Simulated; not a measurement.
Results of a calculation; reference values are marked as such.
Charge is removed step by step from the 3p (averaged over the sub-levels emptied) level of neutral darmstadtium, starting from [Rn] 5f14 6d9 7s1. Code: a radial shooting solver on a logarithmic mesh with Libxc functionals. Model: Dirac Kohn-Sham, PBE, spin-unpolarised, spherical densities, point nucleus; open shells are shared between the two j in proportion to 2j + 1.

removed (e)	E - E(0) (eV)	eigenvalue (eV)	E minus straight line (eV)
0	0.000	-7729.9	0.000
0.125	967.12	-7744.0	-6.212
0.25	1936.0	-7758.1	-10.662
0.375	2906.7	-7772.3	-13.344
0.5	3879.1	-7786.5	-14.251
0.625	4853.3	-7800.8	-13.376
0.75	5829.3	-7815.1	-10.713
0.875	6807.1	-7829.5	-6.256
1	7786.7	-7843.9	0.000

Removing the whole electron costs 7786.7 eV by Delta-SCF, against 7729.9 eV from minus the eigenvalue at the starting occupation. Slater's transition state (half an electron removed) gives 7786.5 eV. Integrating minus the eigenvalue over the occupation (Janak's theorem) gives 7786.7 eV. The mean slope of the eigenvalue, de/dn, is 114 eV per electron.

Run times: 9 timed runs behind this needed 0.21 to 0.22 s of wall time each (median 0.22 s), on one thread of Arm Neoverse V2. The hosts were shared, so the times are rough.
